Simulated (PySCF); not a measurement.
An unknown shows these calculated signals:

¹H NMR (600 MHz, computed): δ 8.80 (m, 1H), 8.67 (m, 1H), 7.00 (m, 2H), 6.62 (m, 2H), 5.68 (s, 2H).

¹³C{¹H} NMR (computed): δ 172.2 (CH2), 127.1 (CH), 117.5 (CH).

Computational details: GFN2-xTB structure, shielding tensors at PBE0/pcSseg-1 (GIAO), in PySCF 2.14.0 with density-fitted response routines (equivalent nuclei averaged, no relativistic terms, one computed conformer, in vacuum).

δ = σ(ref) − σ, references computed at the same level: TMS for ¹H, ¹³C.

Problem. Which of these does the molecule contain: a C≡C triple bond, a benzene ring, a heteroaromatic ring, a Si–H bond, a Si–CH3 group?

Solution. 
- A C≡C triple bond: no.
- A benzene ring: no.
- A heteroaromatic ring: yes.
- A Si–H bond: yes (δH 5.68 (s)).
- A Si–CH3 group: no.

The data belong to `C=N[SiH2]n1cccc1`, C5H8N2Si; they needn't prove each group on their own.

Carbon signals by region: 1 in the far downfield region (above 160 ppm), 2 in the sp2 and nitrile region (100–160 ppm). Above 160 ppm: 172.2, C=N carbon.

Shifts are as computed. Against solution values, carbons near 30 ppm lie about +3 ppm off and those near 130 ppm about +5 ppm. Of 1211 compounds with measured shifts, 218 miss one by over three times the rms of a fit or turn the order of signals round; such compounds aren't used in these exercises. No couplings were computed; multiplicities are counted from neighbouring protons, with m where these are inequivalent, close in shift, in a saturated or five-membered ring or joined by F or P, and br s for small geminal =CH2 splittings.

The PBE0/pcSseg-1 NMR shielding run behind this (16 atoms in its input) took 49 s of wall time on one thread of Arm Neoverse V1, with a peak memory of 0.82 GiB. The host was shared with other jobs.
